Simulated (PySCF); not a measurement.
Isomers of [C7H10NO]+.

All values: wB97X-D/def2-SVPD (PySCF) at PBE0-D3(BJ)/def2-SVP geometries, gas phase, one conformer each. Core orbitals are frozen in the response; Δα² is half the sum of the squared differences of the principal polarisabilities.

(1) Rank by HOMO–LUMO gap, highest first.
A. `[CH2:1]=[CH:2][c:3]1[o:4][cH:5][cH:6][n+:7]1[CH2:8][CH3:9]` (charge +1) with C1–C2–C3–O4 1°, C6–N7–C8–C9 -91°
B. `[CH3:1][O:2][c:3]1[cH:4][cH:5][cH:6][c:7]([NH3+:8])[cH:9]1` (charge +1) with C1–O2–C3–C4 0°
C. `[CH3:1][n+:2]1[cH:3][o:4][cH:5][c:6]1[CH:7]1[CH2:8][CH2:9]1` (charge +1) with C5–C6–C7–C8 40°

(2) Rank by polarisability anisotropy Δα, highest first.
A. `[CH2:1]=[CH:2][CH2:3][c:4]1[cH:5][o:6][cH:7][n+:8]1[CH3:9]` (charge +1) with C1–C2–C3–C4 126°, C2–C3–C4–C5 109°
B. `[CH2:1]=[CH:2][c:3]1[o:4][cH:5][cH:6][n+:7]1[CH2:8][CH3:9]` (charge +1) with C1–C2–C3–O4 1°, C6–N7–C8–C9 -91°
C. `[CH3:1][O:2][c:3]1[cH:4][cH:5][cH:6][c:7]([NH3+:8])[cH:9]1` (charge +1) with C1–O2–C3–C4 0°
D. `[CH3:1][n+:2]1[cH:3][o:4][cH:5][c:6]1[CH:7]1[CH2:8][CH2:9]1` (charge +1) with C5–C6–C7–C8 40°
E. `[CH3:1][O:2][c:3]1[cH:4][cH:5][n+:6]([CH3:7])[cH:8][cH:9]1` (charge +1) with C1–O2–C3–C4 179°
F. `[CH3:1][O:2][c:3]1[cH:4][cH:5][cH:6][cH:7][n+:8]1[CH3:9]` (charge +1) with C1–O2–C3–C4 0°

(3) Rank by mean static polarisability, highest first.
A. `[CH3:1][n+:2]1[cH:3][o:4][cH:5][c:6]1[CH:7]1[CH2:8][CH2:9]1` (charge +1) with C5–C6–C7–C8 40°
B. `[CH2:1]=[CH:2][c:3]1[o:4][cH:5][cH:6][n+:7]1[CH2:8][CH3:9]` (charge +1) with C1–C2–C3–O4 1°, C6–N7–C8–C9 -91°
C. `[CH3:1][O:2][c:3]1[cH:4][cH:5][cH:6][cH:7][n+:8]1[CH3:9]` (charge +1) with C1–O2–C3–C4 0°
D. `[CH2:1]=[CH:2][CH2:3][c:4]1[cH:5][o:6][cH:7][n+:8]1[CH3:9]` (charge +1) with C1–C2–C3–C4 126°, C2–C3–C4–C5 109°

Results:

(1) C (9.50 eV), B (9.20 eV), A (8.81 eV).

(2) E (9.18 Å³), C (8.26 Å³), B (7.86 Å³), F (7.47 Å³), A (5.83 Å³), D (5.40 Å³).

(3) B (13.40 Å³), C (13.00 Å³), D (12.59 Å³), A (12.26 Å³).

All values together:

```
            SMILES  HOMO (eV)  LUMO (eV)  α (Å³)  Δα (Å³)  ΔSCF removal energy (eV)
COc1cccc([NH3+])c1     -12.28      -3.08   13.44     8.26                         –
   C=CCc1coc[n+]1C     -13.33      -4.09   12.59     5.83                         –
  COc1cc[n+](C)cc1     -13.79      -4.24   13.27     9.18                         –
    COc1cccc[n+]1C     -13.68      -4.48   13.00     7.47                         –
  C[n+]1cocc1C1CC1     -13.50      -4.00   12.26     5.40                     13.63
   C=Cc1occ[n+]1CC     -13.58      -4.77   13.40     7.86                         –
```

Conformers: `[CH3:1][O:2][c:3]1[cH:4][cH:5][cH:6][c:7]([NH3+:8])[cH:9]1` (charge +1) with C1–O2–C3–C4 0°; `[CH2:1]=[CH:2][CH2:3][c:4]1[cH:5][o:6][cH:7][n+:8]1[CH3:9]` (charge +1) with C1–C2–C3–C4 126°, C2–C3–C4–C5 109°; `[CH3:1][O:2][c:3]1[cH:4][cH:5][n+:6]([CH3:7])[cH:8][cH:9]1` (charge +1) with C1–O2–C3–C4 179°; `[CH3:1][O:2][c:3]1[cH:4][cH:5][cH:6][cH:7][n+:8]1[CH3:9]` (charge +1) with C1–O2–C3–C4 0°; `[CH3:1][n+:2]1[cH:3][o:4][cH:5][c:6]1[CH:7]1[CH2:8][CH2:9]1` (charge +1) with C5–C6–C7–C8 40°; `[CH2:1]=[CH:2][c:3]1[o:4][cH:5][cH:6][n+:7]1[CH2:8][CH3:9]` (charge +1) with C1–C2–C3–O4 1°, C6–N7–C8–C9 -91°.

A dash marks a removal energy that wasn't run or isn't settled.

Run times: 6 timed runs behind this (TDDFT wB97X-D/def2-SVPD; inputs of 19 atoms) took 57 s to 5.7 min of wall time each (median 85 s), on one thread of various Arm Neoverse and Intel Xeon processors (where recorded). Some hosts were shared, so the times are rough.
